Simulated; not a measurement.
Reactions of `[BH2][InH][CH2]F`.

Gas-phase electronic energies from the program, PBE0-D4/def2-TZVP geometries. CCSD(T)/CBS adds triple-zeta CCSD(T) − MP2 to the extrapolated MP2 energy (def2 sets, frozen cores). This one scheme is used for every species. Functionals use def2-TZVPP. def2 core potentials past Kr. For In outer-core shells are correlated without core-valence functions, which leaves a few kJ/mol of doubt a bond. One conformer a species, not always the lowest.

```tsv
reaction	CCSD/CBS(def2) (kJ/mol)	MP2/CBS(def2) (kJ/mol)	B2PLYP (kJ/mol)	PBE-D4 (kJ/mol)	CCSD(T)/CBS(def2) (kJ/mol)
`[BH2][InH][CH2]F` + `C=C(O)OC` → `B/C=C(/O)OC` + `F[CH2][InH2]`	-31	-36	-44	-50	-34
`[BH2][InH][CH2]F` + `FC([SiH3])S` → `BSC(F)[SiH3]` + `F[CH2][InH2]`	-98	-103	-105	-107	-101
`[BH2][InH][CH2]F` + `N#CO` → `BOC#N` + `F[CH2][InH2]`	-132	-132	-139	-126	-132
`[BH2][InH][CH2]F` + `C=C(N)O` → `BOC(=C)N` + `F[CH2][InH2]`	-129	-130	-138	-132	-131
`[BH2][InH][CH2]F` + `OCCO` → `BOCCO` + `F[CH2][InH2]`	-146	-147	-154	-145	-146
```

Largest T1 diagnostic: 0.016, for `BOC#N`.

Wall times of runs on species here: PBE0-D4/def2-TZVP vibrational analysis (6 runs), 22 s to 2.7 min each. They ran on 2 to 4 threads of various AMD EPYC, Arm Neoverse and Intel Xeon processors (where recorded). Some shared hosts; development build.
